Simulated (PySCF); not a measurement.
## Shieldings and the share of exact exchange

Molecule: SMILES [SiH3]CC#C, C₃H₆Si.

Cartesian coordinates in Å; atom numbers follow the order of the lines, from 1:
```xyz
10

C     2.1708   -0.2713   -0.0817
C     1.0852    0.2585    0.0167
C    -0.2368    0.8440    0.1228
Si   -1.6056   -0.4394   -0.1847
H     3.1378   -0.7302   -0.1663
H    -0.3894    1.2827    1.1238
H    -0.3591    1.6648   -0.6046
H    -2.9364    0.2305   -0.0595
H    -1.4664   -1.0080   -1.5569
H    -1.5076   -1.5343    0.8239
```

GIAO shieldings (ppm, equivalent atoms averaged) in PySCF 2.14 on the PBE0-D3(BJ)/def2-SVP geometry, basis pcSseg-2, gas phase, non-relativistic:

```tsv
functional	exact exchange (%)	σ(C2)	σ(C1)	σ(C3)	σ(Si4)
BLYP	0	91.2	106.9	173.3	378.6
BP86	0	94.7	108.4	178.0	389.1
PBE	0	94.4	108.4	178.2	390.7
PBE0	25	97.9	109.7	184.3	404.3
mPW1PW91	25	97.7	109.3	183.4	402.5
BHandHLYP	50	98.5	109.8	185.2	406.6
HF	100	107.1	115.1	194.4	437.7
```

(1) Fit each shielding as a line in the percentage of exact exchange.

(2) What does the line predict for B3LYP (20 %), and what does the run give?

## Answers

(1) σ(C2) = 93.6 + 0.13 x (rms 1.3 ppm); σ(C1) = 107.7 + 0.07 x (rms 0.7 ppm); σ(C3) = 177.4 + 0.18 x (rms 2.0 ppm); σ(Si4) = 387.1 + 0.50 x (rms 4.6 ppm). The functionals also differ in their semilocal parts, which the line can't hold; Hartree–Fock has no correlation at all.

(2) σ(C2): 96.2 predicted, 94.1 computed; σ(C1): 109.1 predicted, 107.7 computed; σ(C3): 181.0 predicted, 178.7 computed; σ(Si4): 397.1 predicted, 389.9 computed ppm.

Run times: 8 timed runs behind this (inputs of 10 atoms) took 20 to 43 s of wall time each (median 34 s), on one thread of Arm Neoverse N1. For example: HF/pcSseg-2 NMR shielding, 20 s; mPW1PW91/pcSseg-2 NMR shielding, 33 s; BHandHLYP/pcSseg-2 NMR shielding, 34 s; B3LYP/pcSseg-2 NMR shielding, 34 s; BP86/pcSseg-2 NMR shielding, 42 s; BLYP/pcSseg-2 NMR shielding, 43 s. The times give a sense of scale, and aren't a controlled comparison. The hosts were shared, so the times are rough.
